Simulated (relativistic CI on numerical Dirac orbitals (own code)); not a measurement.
# Slater and spin-orbit integrals, Th¹⁷⁺

Calculated at this level of theory: Dirac-Coulomb-Breit CI, separate exchange-only KLI orbitals for each configuration, QED by a radiative potential, unscaled Slater integrals (own radial code, finite nucleus).

Slater integrals F^k, G^k are unscaled and averaged over j, outside the closed core [Kr] 4d10 4f14; ζ comes from projecting the Hamiltonian with its Breit term on Σ l·s of the shell.

- 5s2 5p6 5d5: F^2(5d,5d) = 124820, F^4(5d,5d) = 85976, ζ(5d) = 26482 cm⁻¹; <r>(5d) = 0.8443, <r^2>(5d) = 0.8005 (bohr units).
- 5s2 5p6 5d4 5f: F^2(5d,5d) = 124940, F^4(5d,5d) = 86055, ζ(5d) = 26703, F^2(5d,5f) = 110040, F^4(5d,5f) = 74178, G^1(5d,5f) = 135200, G^3(5d,5f) = 85850, G^5(5d,5f) = 62300, ζ(5f) = 3207.2 cm⁻¹; <r>(5d) = 0.843, <r^2>(5d) = 0.7982, <r>(5f) = 0.9932, <r^2>(5f) = 1.117 (bohr units).
- 5s2 5p5 5d6: ζ(5p) = 272690, F^2(5d,5d) = 124950, F^4(5d,5d) = 86068, F^2(5p,5d) = 130080, G^1(5p,5d) = 161030, G^3(5p,5d) = 102580, ζ(5d) = 26682 cm⁻¹; <r>(5p) = 0.747, <r^2>(5p) = 0.6245, <r>(5d) = 0.8432, <r^2>(5d) = 0.7984 (bohr units).

Problem. Give the Racah parameters of the d shell in 5s2 5p6 5d5.

Solution. B = F²/49 − 5F⁴/441 = 1572 cm⁻¹ and C = 35F⁴/441 = 6824 cm⁻¹.

Averages of the first 10 configurations, taken without configuration mixing, which lowers the lowest level and can move excited configurations by several eV; other configurations of the list can lie among them:

```csv
Configuration,Parity,States,Average energy above the lowest level (eV)
5s2 5p6 5d5,even,252,18.6
5s2 5p6 5d4 5f,odd,2940,131.4
5s2 5p5 5d6,odd,1260,136.9
5s2 5p6 5d4 6s,even,420,108.8
5s2 5p6 5d4 6p,odd,1260,145.2
5s 5p6 5d6,even,420,236.1
5s2 5p6 5d3 5f 6s,odd,3360,223.2
5s2 5p6 5d3 6s 6p,odd,1440,237.0
5s2 5p6 5d4 7s,even,420,223.9
5s2 5p6 5d3 6s2,even,120,202.3
```

Timing: the calculation behind this took 1.7 s on one thread of Arm Neoverse V2. The host was shared with other jobs, which can slow a run.
